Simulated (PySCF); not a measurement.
## SMILES F[C@@H]1C=C[C@@H]2C[C@]12Cl, C6H6ClF

Geometry (Å), atoms numbered from 1 in this order:
```xyz
14

F     0.668   -1.423    1.643
C     0.770   -1.030    0.323
C     1.512    0.279    0.203
C     0.781    1.215   -0.387
C    -0.574    0.719   -0.727
C    -1.415    0.299    0.455
C    -0.596   -0.719   -0.271
Cl   -1.376   -1.985   -1.190
H     1.275   -1.854   -0.196
H     2.508    0.378    0.592
H     1.092    2.222   -0.602
H    -1.061    1.052   -1.630
H    -1.099    0.581    1.449
H    -2.485    0.264    0.317
```

Theory: PySCF 2.14.0, TDDFT wB97X-D/aug-cc-pVDZ circular dichroism and optical rotation, one conformer, gas phase. Geometry: GFN2-xTB.

Singlets 5 and 6 lie within 0.01 eV of each other, so their separate moments and overlaps can depend on how they mix.

Question: Draw the ECD and absorption spectra from the lowest 8 states, each a Gaussian of half-width 0.3 eV at 1/e height.

Answer: 
```
E (eV)  λ (nm)  Δε (L mol⁻¹ cm⁻¹)  ε (L mol⁻¹ cm⁻¹)
  5.42     229              -1.23               213
  5.52     225              -3.35               580
  5.62     221              -7.28              1260
  5.72     217             -12.69              2200
  5.82     213             -17.71              3070
  5.92     209             -19.76              3430
  6.02     206             -17.56              3080
  6.12     203             -12.13              2250
  6.22     199              -5.62              1430
  6.32     196              +0.68              1020
  6.42     193              +6.77              1160
  6.52     190             +12.74              1760
  6.62     187             +17.79              2570
  6.72     184             +20.47              3250
  6.82     182             +19.97              3530
  6.92     179             +16.94              3370
  7.02     177             +13.16              3020
  7.12     174             +10.47              2770
  7.22     172              +9.68              2700
```
Δε uses R in velocity form, ε uses f in length form. Only the states computed contribute, so the short-wavelength end is incomplete.

The PySCF run behind this (14 atoms in its input) took 1.8 min of wall time on one thread of Arm Neoverse V2, with a peak memory of 1 GiB. The host was shared with other jobs, which can slow a run.
